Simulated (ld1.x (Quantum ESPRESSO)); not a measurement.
# Configuration tests for tantalum (Ta) (PAW)

Ta, PAW, made with ld1.x (Quantum ESPRESSO) 7.5 (PBEsol, scalar-relativistic). Core [Xe], reference 4f14 5d3 6s1.75 6p0.25. Waves: 6s (bound): rcut 2.35, rcutus 2.85 bohr; 6s channel at 2 Ry: rcut 2.35, rcutus 2.85 bohr; 6p (bound): rcut 3.10, rcutus 3.80 bohr; 6p channel at 0.4 Ry: rcut 3.10, rcutus 3.80 bohr; 5d (bound): rcut 1.45, rcutus 1.70 bohr; 5d channel at 0.3 Ry: rcut 1.45, rcutus 1.70 bohr; 4f (bound): rcut 0.90, rcutus 1.25 bohr; 4f channel at -1.2 Ry: rcut 0.90, rcutus 1.25 bohr. Local part: all-electron potential smoothed inside 1.90 bohr (lloc = -1). Core correction: Bessel-smoothed model core, default radius (core density twice the valence density). Augmentation charge: PSQ, inside the norm-conserving radii.

Energies are relative to the spin-unpolarised reference configuration 4f14 5d3 6s1.75 6p0.25; without spin polarisation the order of configurations can differ from experiment.

Its overlap operator is not positive definite in a basis up to 400 Ry (lowest eigenvalue d -26.90), so the file is unfit for use: the generalised eigenproblem breaks down once the basis is large enough, and its test numbers describe a broken file.

```csv
valence configuration,charge,ΔE all-electron (eV),error AE − PS (meV)
4f14 5d3 6s2 6p0,0,-1.033,+0.4
4f14 5d3 6s1 6p0,+1,7.472,-3.6
4f14 5d3 6s0 6p0,+2,22.448,-19
4f14 5d3.5 6s1.5 6p0,0,-0.044,-6.5
4f14 5d1 6s0 6p0,+4,81.096,-725
4f14 5d2 6s0 6p0,+3,46.059,-180
4f14 5d2 6s2 6p0,+1,6.691,-32
```

Levels in the configuration 4f14 5d2 6s0 6p0:

```
level  all-electron (eV)  pseudo (eV)
   4f            -52.902      -53.659
   5d            -29.129      -29.442
```

Note: ghost states, extra bound levels that the all-electron valence spectrum of the same l lacks: s at -66.9 eV, p at -5.6 eV (d not tested). A true bound ghost makes a file unfit for plane-wave use.

Cost: the calculation behind this took 2.6 s (wall time) on one thread (processor not recorded).
